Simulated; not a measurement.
The numbers below are computed, except where a source is named.
Lv, 116 electrons, occupied as [Rn] 5f14 6d8 7s2 7p6 (a chosen configuration; the ground configuration is not known). Code: a radial shooting solver on a logarithmic mesh with Libxc functionals. Model: scalar-relativistic Kohn-Sham, PBEsol, spin-unpolarised, spherical densities, finite nucleus; Fermi nuclear charge, rms radius 6.12 fm (estimated from 0.836 A^(1/3) + 0.57 fm).

Normalised radial functions P(r) = r R(r), r in bohr:

```
   r/bohr * 7s (the largest magnitude, 0.873, reaches the edge; | marks zero)
0.0008151                             | *
0.0009565                             | *
 0.001114                             | *
 0.001307                             |  *
 0.001533                             |  *
   0.0018                             |  *
 0.002095                             |  *
 0.002458                             |  *
 0.002885                             |  *
 0.003359                             |  *
 0.003941                             |  *
 0.004625                             | *
 0.005428                             | *
 0.006319                             | *
 0.007415                             |*
 0.008702                             *
  0.01021                            *|
  0.01189                            *|
  0.01395                           * |
  0.01637                          *  |
  0.01921                         *   |
  0.02237                         *   |
  0.02625                         *   |
   0.0308                          *  |
  0.03586                           * |
  0.04208                             *
  0.04938                             | *
  0.05795                             |   *
  0.06746                             |    *
  0.07917                             |    *
   0.0929                             |  *
    0.109                             *
   0.1269                         *   |
   0.1489                      *      |
   0.1748                      *      |
   0.2035                        *    |
   0.2388                             |*
   0.2802                             |      *
   0.3288                             |         *
   0.3828                             |        *
   0.4492                             | *
   0.5272                       *     |
   0.6186                *            |
   0.7202              *              |
   0.8452                   *         |
   0.9918                             |*
    1.164                             |            *
    1.355                             |                     *
     1.59                             |                          *
    1.866                             |                          *
    2.172                             |                     *
    2.549                             |               *
    2.992                             |         *
    3.511                             |     *
    4.087                             |  *
    4.796                             |*
    5.628                             *
    6.605                             *
    7.689                             *
    9.023                             *
```

7s: eigenvalue -25.621 eV, 6 radial nodes at r = 0.00920, 0.0414, 0.109, 0.234, 0.470, 0.980 bohr, <r> = 1.88 bohr, 90 % of the charge inside 2.68 bohr.

The run behind this took 0.18 s (wall time) on one thread (processor not recorded).
